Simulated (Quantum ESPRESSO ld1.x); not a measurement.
Results of a calculation; reference values are marked as such.
Am LXXVIII, 18 electrons, occupied as [Ar]. Level of theory: scalar-relativistic Kohn-Sham, LDA (Slater exchange, VWN5 correlation), spin-polarised, spherical densities, point nucleus (ld1.x of Quantum ESPRESSO 7.5).

Normalised radial functions P(r) = r R(r), r in bohr:

r	3s	3p	4s
0.0005909	0.4794	0.0112	0.2965
0.0007452	0.5561	0.0162	0.3438
0.0009398	0.6418	0.0234	0.3967
0.001185	0.7359	0.0339	0.4547
0.001495	0.8367	0.0489	0.5167
0.001885	0.9410	0.0704	0.5808
0.002377	1.0432	0.1012	0.6433
0.002998	1.1347	0.1450	0.6989
0.003781	1.2027	0.2067	0.7394
0.004768	1.2297	0.2925	0.7540
0.006013	1.1931	0.4099	0.7282
0.007583	1.0662	0.5665	0.6456
0.009563	0.8220	0.7684	0.4893
0.01206	0.4403	1.0159	0.2474
0.01521	-0.0785	1.2976	-0.0784
0.01918	-0.6958	1.5806	-0.4607
0.02419	-1.3149	1.8012	-0.8330
0.0305	-1.7710	1.8596	-1.0832
0.03847	-1.8511	1.6313	-1.0690
0.04852	-1.3651	1.0081	-0.6723
0.06118	-0.2704	-0.0244	0.0994
0.07716	1.1989	-1.2988	1.0033
0.09731	2.5231	-2.4402	1.5491
0.1227	3.1221	-2.9979	1.2236
0.1548	2.7584	-2.7349	-0.0546
0.1952	1.7684	-1.8609	-1.6164
0.2461	0.7943	-0.9098	-2.4155
0.3104	0.2340	-0.2996	-2.0149
0.3915	0.0412	-0.0608	-1.0323
0.4937	0.0038	-0.0067	-0.3132
0.6226	0.0002	-0.0004	-0.0513
0.7852	0.0000	0.0000	-0.0040

3s: eigenvalue -11944.3 eV, 2 radial nodes at r = 0.0147, 0.0640 bohr, <r> = 0.133 bohr, 90 % of the charge inside 0.195 bohr. 3p: eigenvalue -10731.4 eV, 1 radial node at r = 0.0609 bohr, <r> = 0.136 bohr, 90 % of the charge inside 0.202 bohr. 4s (empty): eigenvalue -6246.9 eV, 3 radial nodes at r = 0.0144, 0.0596, 0.154 bohr, <r> = 0.252 bohr, 90 % of the charge inside 0.357 bohr.

Time and hardware: the calculation behind this took 0.77 s of wall time on one thread (processor not recorded).
